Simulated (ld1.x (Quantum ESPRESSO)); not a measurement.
# What one change does to a pseudopotential (Po, TM)

| Property | Result |
| --- | --- |
| Element | Po |
| Generator | ld1.x (Quantum ESPRESSO) 7.5 |
| Type | norm-conserving Troullier–Martins (Kleinman–Bylander form) |
| Functional | PBEsol |
| Relativity | scalar-relativistic |
| Frozen core | [Xe] 4f14 |
| Valence charge | 16 |
| Reference configuration | 5d10 6s2 6p3 (charge +1) |
| Partial waves | 6s (bound): rc 1.80 bohr; 6p (bound): rc 2.10 bohr; 5d (bound): rc 1.15 bohr |
| Local potential | all-electron potential smoothed inside 0.95 bohr (lloc = -1) |
| Core correction | a·sin(br)/r model core inside 0.80 bohr |

All-electron outer shells of the reference configuration (PBEsol, scalar-relativistic, ld1.x):

```
shell  level (eV)  outermost node (bohr)  outermost maximum (bohr)
   5p     -114.74                   0.47                      0.83
   5d      -41.76                   0.50                      0.99
   6s      -25.06                   0.96                      1.77
   6p      -13.02                   1.10                      2.24
```

Change: wave 6p (bound): rc 2.10 bohr becomes 6p (bound): rc 3.08 bohr.

Cutoffs: the cutoffs (Ry, on a coarse ladder) from which the occupation-weighted sum of valence levels, in a spherical-Bessel basis at the reference potential, stays within 10 and 1 mRy of its value at 400 Ry; they do not see the model core or the augmentation charge, which bear on the density cutoff. Errors are all-electron minus pseudo energies relative to the spin-unpolarised reference configuration.

Task: How do hardness, ghosts and transferability respond?

Result: The potential gets neither clearly harder nor softer (100 Ry and 140 Ry → 100 Ry and 140 Ry); both files keep a bound ghost (p, s); of the 6 tests that both files solve, the error grows in 2 and shrinks in 0 by more than 15 % and 0.3 meV (median size 8.9 → 9.9 meV).

```tsv
quantity	base	changed
cutoff, loose	100 Ry	100 Ry
cutoff, tight	140 Ry	140 Ry
bound ghosts	s, p	s, p
tests counted (converged, no solver errors)	6 of 7	6 of 7
error for 5d10 6s2 6p4, meV [ΔE -9.25 eV]	+7.7	+8.4
error for 5d10 6s2 6p2, meV [ΔE 17.05 eV]	-5.0	-7.4
error for 5d10 6s2 6p0, meV [ΔE 77.24 eV]	-61	-173
error for 5d10 6s0 6p6, meV [ΔE 14.06 eV]	-27	+27
error for 5d10 6s2 6p3.5, meV [ΔE -5.55 eV]	+3.5	+3.6
error for 5d10 6s2 6p4.3, meV [ΔE -10.64 eV]	+10	+11
```

Base: Tests not counted: 5d10 6s2 6p1 (solver errors, printed error -4.1 eV). Changed file: Tests not counted: 5d10 6s2 6p1 (solver errors, printed error -4.7 eV). A true bound ghost makes a file unfit for plane-wave use even where its test errors are small: the radial tests pick states by their node count and pass the ghost by. Where a test does run into it, the solver fails or the error is huge.

Timing: of two timed runs behind this, the shorter took 1.5 s of wall time and the longer 2.2 s, on one thread (processor not recorded).
